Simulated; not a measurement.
Reactions of H8N2O2Si2, SMILES `N[Si](N)(O)O[SiH3]`.

Program: an electronic-structure code. Geometries: PBE0-D4/def2-TZVP. ΔE: electronic, gas phase. CBS: MP2 limit from def2 TZ/QZ plus the TZ coupled-cluster correction, frozen cores. This one scheme is used for every species, atoms too. DFT in def2-TZVPP. Open shells (•) are unrestricted, without spin–orbit coupling. Spin–orbit coupling would lower the free atoms: a little for O, Si. For Br outer-core shells are correlated without core-valence functions, so the limit isn't a true one: a few kJ/mol of doubt a bond, and 10 to 20 or more in all where bonds break to atoms. Scalar relativity is left out up to krypton. One conformer a species, not always the lowest.

```
                                                     reaction  PBE-D4 (kcal/mol)  CCSD/CBS(def2) (kcal/mol)  HF/CBS(def2) (kcal/mol)  B2PLYP (kcal/mol)  CCSD(T)/CBS(def2) (kcal/mol)
           `N[Si](N)(O)O[SiH3]` + H₂ → `N[SiH](N)O` + silanol               26.2                       28.3                     27.6               27.2                          28.8
      `N[Si](N)(O)O[SiH3]` + CH₄ → `C[Si](N)(O)O[SiH3]` + NH₃               15.4                       17.2                     19.6               17.6                          16.8
            `N[Si](N)(O)O[SiH3]` → 8 H• + 2 N• + 2 O• + 2 Si•             1250.2                     1232.3                    882.3             1229.6                        1249.3
                  `N[Si](N)(O)O[SiH3]` → `N[SiH2][Si](N)(O)O`               28.8                       37.0                     43.7               36.5                          35.9
             `N[Si](N)(O)O[SiH3]` → `N[Si](N)(O)O` + `[SiH2]`               79.3                       81.2                     82.1               81.0                          81.7
         `N[Si](N)(O)O[SiH3]` + H₂ → `N[SiH](N)O[SiH3]` + H₂O               22.1                       22.7                     22.4               23.3                          23.2
                `N[Si](N)(O)O[SiH3]` → `N[Si@H](O)[Si@H](N)O`               31.3                       40.4                     47.8               39.4                          39.1
        `N[Si](N)(O)O[SiH3]` + H–F → `N[Si](N)(O)F` + silanol               -7.0                       -6.4                     -8.9               -8.2                          -6.0
`N[Si](N)(O)O[SiH3]` + SiH₄ → `N[Si](O)([SiH3])O[SiH3]` + NH₃               14.7                       20.5                     25.3               20.8                          19.7
       `N[Si](N)(O)O[SiH3]` + HBr → `N[Si](N)(O)Br` + silanol                3.4                        6.6                      9.3                6.4                           6.1
```

Largest T1 diagnostic: 0.014, for `[SiH2]`.

Wall times of runs on species here (2 to 15 atoms): PBE0-D4/def2-TZVPP single point (19 runs), 0.05 to 9 s each on 2 to 4 threads, plus one NVIDIA H100 GPU for 6 of the runs; PBE-D4/def2-TZVPP single point (19 runs), 0.1 to 9.5 s each on 2 to 4 threads, plus one NVIDIA H100 GPU for 6 of the runs; CCSD(T)/def2-TZVPP single point (19 runs), 0.1 s to 4.2 min each on 2 to 4 threads, plus one NVIDIA H100 GPU for 6 of the runs; PBE0-D4/def2-TZVP vibrational analysis (13 runs), 0.15 s to 2.7 min each on 2 to 4 threads; PBE0-D4/def2-TZVP relaxation (19 runs), 0.15 s to 1.9 min each on 2 to 4 threads, plus one NVIDIA H100 GPU for 6 of the runs. They ran on AMD EPYC 7R13 or Arm Neoverse V1 (where recorded). Some hosts and some GPUs were shared, and the program was a development build.
